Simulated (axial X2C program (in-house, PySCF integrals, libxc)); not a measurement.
# Spin–orbit effects down a group: molecules with O, PBE0

Computed with an axial X2C code built on PySCF integrals, spin-free (one-electron X2C) or two-component (2c: spin–orbit coupling with atomic mean-field Coulomb and Gaunt terms, which also bring small scalar terms), in Dyall basis sets with cores contracted in-house; open shells are unrestricted.

Basis sets: Be dyall-cv3z, Mg dyall-cv3z, O dyall-av3z, O dyall-v3z, Ra dyall-v3z, Sr dyall-cv3z.

```tsv
molecule	spin-free state	Re (Å)	ωe (cm⁻¹)	De (eV)	2c state	Re 2c (Å)	ωe 2c (cm⁻¹)	De 2c (eV)
BeO	M_S = 0, Λ = 0	1.318	1563.8	4.59	Ω = 0	1.318	1563.6	4.59
MgO	M_S = 1, Λ = 1	1.875	638.9	2.27	Ω = 2	1.875	638.8	2.28
SrO	M_S = 0, Λ = 0	1.895	704.9	4.28	Ω = 0	1.894	705.2	4.29
RaO	M_S = 0, Λ = 0	2.024	651.5	4.48	Ω = 0	2.021	656.8	4.53
```

Each entry is the lowest single determinant of a limited PBE0 search at one distance. De goes to single-determinant-based atoms at the same level (for ions the charge split of lowest energy) and is withheld (n/a) where an atom does not fit its ground term or J level. Main or longest-lived isotopes. One determinant is a doubtful description, or other states lie close, for MgO; these need not be ground states, and all values refer to the states named. Some open-shell Ω = 0 determinants are out of reach, so the Ω given for MgO need not be the lowest component. With several unpaired electrons the Ω given is that of one determinant, not necessarily of the lowest component. Some light 2c atoms are not at their ground J level, so De misses part of their lowering (0.04 eV or less). The functionals have no current term, which raises determinants with orbital currents.

Cost: 8 timed runs behind this (inputs of 2 atoms) needed 1.3 to 16 s of wall time each (median 4.1 s), on one thread of various Arm Neoverse processors (where recorded). Some hosts were shared, so the times are rough.
